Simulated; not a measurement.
```xyz
7

F     1.468   -0.248   -0.869
C     0.607    0.383   -0.052
F     1.197    0.488    1.150
F     0.447    1.622   -0.524
B    -0.773   -0.452    0.059
Cl   -0.695   -2.045    0.715
Cl   -2.250    0.252   -0.477
```

Total charge 0; spin multiplicity 1.

Problem. List the ωB97M-V/def2-TZVPP orbital energies in eV. (An estimate is asked.)

Solution. The program gave: Occupied: -2773.11, -2773.06, -678.76, -678.76, -678.74, -288.15, -263.52, -263.47, -200.99, -200.94, -200.89, -200.84, -200.83, -200.79, -191.38, -39.68, -37.28, -37.28, -27.80, -26.79, -23.03, -19.97, -19.48, -19.48, -16.96, -16.20, -16.18, -15.45, -15.18, -14.77, -14.49, -14.09, -13.81, -12.44, -12.08, -12.01. Lowest empty: -0.28, 2.36, 3.78, 3.92, 4.29, 4.37, 5.02, 6.35.

Wall times of runs on this molecule (7 atoms): B97M-V/def2-TZVPP single point, 10 s; wB97M-V/def2-TZVPP single point, 13 s. They ran on 4 threads of Arm Neoverse V1. The hosts were shared, so the times are rough. The program was a development build.
